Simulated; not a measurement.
Ho+, 66 electrons, occupied as [Xe] 4f11 6s1.

Method: scalar-relativistic Kohn-Sham, OLYP, spin-polarised, spherical densities, finite nucleus; open shells are filled with parallel spins first (spin-orbit coupling, left out, can overturn this in heavy ions); Fermi nuclear charge, rms radius 5.2022 fm; computed with a radial shooting solver on a logarithmic mesh with Libxc functionals.

Energy parts (hartree):
total: -12619.6339
kinetic: 13645.0425
electron-nucleus: -30908.4021
Hartree: 4918.7387
exchange-correlation: -275.0130

Orbitals (lengths in bohr, moments of r in powers of bohr; r(max) is where P^2 peaks; r(90%) holds 90 % of the orbital's charge):
orbital  occ.  eigenvalue (hartree)  r(90%)   r(max)      <r^2>
1s up       1             -2039.172  0.0376  0.01312  0.0005884
1s down     1             -2039.171  0.0376  0.01312  0.0005884
2s up       1             -341.5006   0.136  0.07462   0.009170
2s down     1             -341.4988   0.136  0.07462   0.009169
2p up       3             -302.6448   0.127  0.06061   0.007440
2p down     3             -302.6434   0.127  0.06061   0.007440
3s up       1             -76.49928   0.337   0.2113    0.06038
3s down     1             -76.44947   0.337   0.2112    0.06033
3p up       3             -64.62128   0.342   0.2077    0.06071
3p down     3             -64.57142   0.342   0.2076    0.06064
3d up       5             -49.55328   0.323   0.1695    0.05068
3d down     5             -49.51524   0.323   0.1694    0.05061
4s up       1             -15.33923   0.745   0.4836     0.3037
4s down     1             -15.23553   0.745   0.4836     0.3038
4p up       3             -11.42810   0.800   0.5053     0.3441
4p down     3             -11.32568   0.800   0.5053     0.3442
4d up       5              -6.14636   0.896   0.5226     0.4122
4d down     5              -6.04435   0.897   0.5226     0.4129
4f up       7              -0.40183    1.45   0.5222     0.9406
4f down     4              -0.31119    1.53   0.5239      1.050
5s up       1              -2.11896    1.83    1.132      1.818
5s down     1              -2.06580    1.85    1.139      1.845
5p up       3              -1.20853    2.22    1.294      2.582
5p down     3              -1.17015    2.24    1.305      2.633
5d up       0              -0.24973    4.53    1.951      9.505
5d down     0              -0.23861    4.75    1.989      10.36
6s up       1              -0.33044    5.35    3.233      15.21
6s down     0              -0.32879    5.39    3.320      15.63
6p up       0              -0.20335    7.16    4.058      26.47
6p down     0              -0.20504    6.78    4.130      24.69

The highest occupied level is 4f down at -8.468 eV. The configuration is held as typed, so some empty levels lie below it. For comparison, the ionisation energy in NIST's Atomic Spectra Database is 11.78 eV (semi-empirical). In exact Kohn-Sham theory the highest level is minus the ionisation energy, but local and semilocal functionals leave it too shallow, through self-interaction and a potential that decays too fast; potentials with the right tail come closer. Spin moment in Bohr magnetons: 4. The spin density at the nucleus is 39.40 e/bohr^3 (1s 0.14, 2s -0.68, 3s -10.49, 4s 2.99, 5s 9.74, 6s 37.70).

Run time: the calculation behind this took 0.31 s of wall time on one thread (processor not recorded).
